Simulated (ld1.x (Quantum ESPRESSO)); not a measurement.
The numbers below are computed, except where a source is named.
Hardness and transferability of assorted potentials

Generated with ld1.x 7.5 (TM, RRKJ, ultrasoft, PAW), atompaw 4.2 or ONCVPSP 4.0.1. The cutoff is in Ry: for ld1.x and atompaw files where the sum of valence levels is converged to 10 mRy in a Bessel basis, for ONCV files where the hardest occupied wave has 1 mHa per electron of residual kinetic energy. The error is the largest all-electron minus pseudo excitation energy over each file’s own four to seven test configurations (ionisations up to +4, promotions, holes and added fractions of an electron), all of which were solved. The labels leave out finer settings (local radius, basis sizes, second energies), which also bear on the numbers. Spin-polarised tests are not counted. The rows are a selection from randomly drawn settings: files with unsolved tests, undetermined cutoffs or missed reference levels are left out.

A true bound ghost makes a file unfit for plane-wave use even where its test errors are small: the radial tests pick states by their node count and pass the ghost by.

| element | potential | cutoff (Ry) | largest error (meV) | bound ghosts |
| --- | --- | --- | --- | --- |
| Zn | TM, PBEsol, scalar-relativistic, rc 1.90/1.15/1.20 (spd), local p, core correction yes, reference 3p6 3d9 4s0 4p0 | 180 | -123 | s |
| Bi | PAW, PBE, scalar-relativistic, rc 2.00/2.25/1.25 (spd), local smoothed, core correction yes, reference 5d10 6s2 6p3 | 70 | -64 | s |
| Ac | TM, PBE, scalar-relativistic, rc 2.46/3.58/3.64/2.98 (spdf), local smoothed, core correction yes, reference 6d2 7s1 7p0 | 30 | -136 | s |

(1) Fill in the row for Re: TM, PBEsol, scalar-relativistic, rc 2.50/3.50/2.60/2.90 (spdf), local p, core correction yes, reference 5d6 6s1 6p0.

(2) Fill in the row for Tm: TM semilocal, Wu–Cohen, scalar-relativistic, rc 3.05/4.00/2.80 (spd), local d, core correction yes, reference 5d1 6s1 6p0.

(3) Fill in the row for Cd: TM semilocal, LDA (PZ), scalar-relativistic, rc 2.30/2.75/1.90 (spd), local d, core correction yes, reference 4d10 5s0.5 5p0.

## Answers

(1) cutoff 30 Ry, largest error -588 meV, bound ghosts: none.

(2) cutoff 15 Ry, largest error -110 meV, bound ghosts: none.

(3) cutoff 60 Ry, largest error -104 meV, bound ghosts: none.

Time and hardware: 6 timed runs behind this took 1.4 to 2.7 s of wall time each (median 2.1 s), on one thread (processor not recorded).
